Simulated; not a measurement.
A set of 12 reactions (ligand exchange), with CCSD(T)/CBS values in kJ/mol:

```csv
reaction,ΔE
`[BH2][Al]([NH2])[SiH3]` + CH₃OH → `C[O][Al]([NH2])[SiH3]` + BH₃,-160.4
`[SiH3]C[SiH2][GaH2]` + HBr → `[SiH3]C[SiH2]Br` + `[GaH3]`,-75.8
`C[CH2][Al]([CH3])[Cl]` + HCl → `C[CH2][Al]([Cl])[Cl]` + CH₄,-170.7
`NB[SiH](F)Cl` + `[NH2][GeH2][Cl]` → `F[SiH](Cl)[NH][GeH2][Cl]` + `BN`,-93.3
`[SiH3]BS` + `O[SiH3]` → `[SiH3]BO[SiH3]` + H₂S,-29.0
`[SiH3]C[SiH2][GaH2]` + CH₃NH₂ → `CN[SiH2][GaH2]` + `C[SiH3]`,-31.4
`[BH2][Al]([NH2])[SiH3]` + H₂Te → `B[TeH]` + `[NH2][AlH][SiH3]`,-113.5
`[SiH3][O][InH][SeH]` + HBr → `[SiH3][O][InH][Br]` + H₂Se,-21.3
`C[O][Mo](=[S])(=[S])[Cl]` + `CNC` → `C[O][Mo](=[S])(=[S])[N](C)C` + HCl,34.6
`[CH3][GeH2][SiH2]N` + PH₃ → `[CH3][GeH2][SiH2]P` + NH₃,10.4
`[CH3][In]([CH3])[SiH3]` + H–F → `[CH3][In]([F])[SiH3]` + CH₄,-112.5
`C[SiH](N)[InH2]` + `C[SeH]` → `C[Se][InH2]` + `C[SiH2]N`,-101.5
```

Gas-phase electronic energies from the program, PBE0-D4/def2-TZVP geometries. CBS: MP2 limit from def2 TZ/QZ plus the TZ coupled-cluster correction, frozen cores. This one scheme is used for every species. DFT in def2-TZVPP. B3LYP here is the variant with VWN-RPA as its local correlation; programs differ in this. def2 core potentials past Kr. For Br, Ga, Ge, In, Mo, Se, Te outer-core shells are correlated without core-valence functions, which leaves a few kJ/mol of doubt a bond. Scalar relativity is left out up to krypton. One conformer a species, not always the lowest.

Question: Give the mean, mean absolute and largest difference (level minus CCSD(T)/CBS, kJ/mol) for: r2SCAN-D4, PBE0-D4, ωB97M-V, PBE, B3LYP, HF/def2-TZVPP, SCS-MP2/def2-TZVPP, CCSD/def2-TZVPP, CCSD(T)/def2-TZVPP, HF/def2-QZVPP, MP2/def2-QZVPP, SCS-MP2/def2-QZVPP, HF/CBS(def2), CCSD/CBS(def2). (Best estimate.)

Answer: The calculation gave: 
| level | mean | mean absolute | largest |
| --- | --- | --- | --- |
| r2SCAN-D4 | 0.0 | 3.9 | -15.1 |
| PBE0-D4 | 4.8 | 6.1 | 12.3 |
| ωB97M-V | -0.1 | 3.8 | 6.0 |
| PBE | 6.7 | 9.6 | 26.1 |
| B3LYP | -1.0 | 8.5 | -20.3 |
| HF/def2-TZVPP | -9.5 | 19.7 | -41.6 |
| SCS-MP2/def2-TZVPP | -2.8 | 4.9 | -11.6 |
| CCSD/def2-TZVPP | 0.4 | 3.3 | 6.3 |
| CCSD(T)/def2-TZVPP | 1.0 | 2.2 | 5.3 |
| HF/def2-QZVPP | -10.1 | 20.6 | -43.2 |
| MP2/def2-QZVPP | -2.7 | 5.2 | -12.1 |
| SCS-MP2/def2-QZVPP | -3.5 | 6.0 | -13.4 |
| HF/CBS(def2) | -10.2 | 20.7 | -43.4 |
| CCSD/CBS(def2) | -0.6 | 2.7 | -5.1 |

The largest T1 diagnostic in the set is 0.024, for `C[O][Mo](=[S])(=[S])[Cl]` (customary mark 0.02).

CCSD(T)/CBS is a level of theory with its own doubt, and the functionals carry their triple-zeta basis error, so these figures describe this set and don't rank the functionals.

Wall times of runs on species here (2 to 17 atoms): PBE0-D4/def2-TZVPP single point (43 runs), 0.15 to 23 s each on 2 to 4 threads, plus one NVIDIA H100 GPU for 2 of the runs; wB97M-V/def2-TZVPP single point (43 runs), 0.55 to 59 s each on 2 to 4 threads, plus one NVIDIA H100 GPU for 2 of the runs; PBE0-D4/def2-TZVP relaxation (43 runs), 0.6 s to 6.5 min each on 2 to 4 threads, plus one NVIDIA H100 GPU for 3 of the runs; PBE0-D4/def2-TZVP vibrational analysis (38 runs), 1.2 s to 7.5 min each on 2 to 4 threads, plus one NVIDIA H100 GPU for one of the runs. They ran on various AMD EPYC, Arm Neoverse and Intel Xeon processors (where recorded). Some hosts and some GPUs were shared, so the times are rough. The program was a development build.
